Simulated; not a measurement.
Task: All-electron atom: Po3+ in [Hg] 6p1. All-electron calculation, Dirac Kohn-Sham, LDA (Slater exchange, Perdew-Wang correlation), spin-unpolarised, spherical densities, point nucleus; open shells fill j = l - 1/2 first. Program: a radial shooting solver on a logarithmic mesh with Libxc functionals. Some entries of the table are withheld. Estimate them.

| orbital | occ. | eigenvalue (eV) | <r> (bohr) | r(max) (bohr) |
|---|---|---|---|---|
| 1s1/2 | 2 | -93071.57 | 0.01554 | 0.009476 |
| 2s1/2 | 2 | -16807.12 | 0.06468 | 0.05549 |
| 2p1/2 | 2 | (1) | 0.05293 | 0.04041 |
| 2p3/2 | 4 | (2) | 0.06210 | 0.04837 |
| 3s1/2 | 2 | -4099.927 | 0.1682 | 0.1562 |
| 3p1/2 | 2 | -3806.523 | 0.1588 | 0.1453 |
| 3p3/2 | 4 | -3255.161 | 0.1755 | 0.1613 |
| 3d3/2 | 4 | -2775.196 | 0.1521 | 0.1249 |
| 3d5/2 | 6 | -2658.710 | 0.1572 | 0.1293 |
| 4s1/2 | 2 | -974.7273 | 0.3701 | 0.3501 |
| 4p1/2 | 2 | -846.6785 | 0.3705 | 0.3472 |
| 4p3/2 | 4 | -709.6236 | 0.4056 | 0.3796 |
| 4d3/2 | 4 | -501.5389 | 0.4081 | 0.3697 |
| 4d5/2 | 6 | -475.9690 | 0.4192 | 0.3794 |
| 4f5/2 | 6 | -205.0109 | (3) | 0.3320 |
| 5s1/2 | 2 | -200.2534 | 0.8090 | 0.7531 |
| 4f7/2 | 8 | -199.0274 | (4) | 0.3364 |
| 5p1/2 | 2 | -155.0087 | 0.8580 | 0.7856 |
| 5p3/2 | 4 | -127.5665 | 0.9459 | 0.8615 |
| 5d3/2 | 4 | -63.7737 | 1.144 | 0.9808 |
| 5d5/2 | 6 | -60.2624 | 1.182 | 1.010 |
| 6s1/2 | 2 | -43.6571 | 1.929 | 1.744 |
| 6p1/2 | 1 | -32.7783 | 2.203 | 1.966 |
| 6p3/2 | 0 | -29.0897 | 2.419 | 2.172 |

Result: 
(1) 2p1/2 eigenvalue (eV): -16158.96
(2) 2p3/2 eigenvalue (eV): -13704.49
(3) 4f5/2 <r> (bohr): 0.4261
(4) 4f7/2 <r> (bohr): 0.4321

The calculation behind this took 0.2 s of wall time on one thread (processor not recorded).
